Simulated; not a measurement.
Total energies of [Cu(SeMe)2]- (C2H6CuSe2⁻) from the program at PBE0-D4/def2-TZVPD, gas phase (1 Eh = 27.2114 eV = 2625.5 kJ/mol). The reference geometry is relaxed at B3LYP-D4/def2-SVPD.

```tsv
state	geometry	energy (Eh)
charge -1 singlet	reference	-6522.73538
charge 0 doublet	reference	-6522.62038
charge 0 doublet	relaxed at B3LYP-D4/def2-SVPD	-6522.63285
charge -1 triplet	relaxed at B3LYP-D4/def2-SVPD	-6522.64011
```

(1) Work out the vertical ionisation energy to the doublet.

(2) How much does the charge 0 doublet relax, and what is the adiabatic ionisation energy?

(3) Which of the charge -1 states is lowest, and how far above it are the others?

(1) E(charge 0 doublet) − E(charge -1 singlet) = -6522.62038 − (-6522.73538) = 0.11500 Eh = 3.13 eV. For comparison, −ε of the highest occupied level is 1.55 eV at this level, 1.58 eV less.

(2) Relaxation: -6522.62038 − (-6522.63285) = 0.01247 Eh = 0.34 eV. Adiabatic ionisation energy: 0.10253 Eh = 2.79 eV, without zero-point energy. 

(3) The singlet. triplet: -6522.64011 − (-6522.73538) = 0.09527 Eh = 250.1 kJ/mol.

At PBE0-D4/def2-TZVPD the highest occupied level of the charge -1 triplet lies above zero (up to 0.20 eV). It is a level of α spin, whose loss leaves a doublet; that state wasn't run at this geometry and level. The electron is either unbound and held by the finite basis, or the level is raised by self-interaction error.

Timing: 4 timed runs behind this (PBE0-D4/def2-TZVPD single point; inputs of 11 atoms) needed 27 to 45 s of wall time each, on 4 threads of Arm Neoverse N1. Launch command: `dft run in.yaml --threads 4 --pin off --events-out ev --progress --plain --max-ram 4787MiB`. The hosts were shared, and the program was a development build.
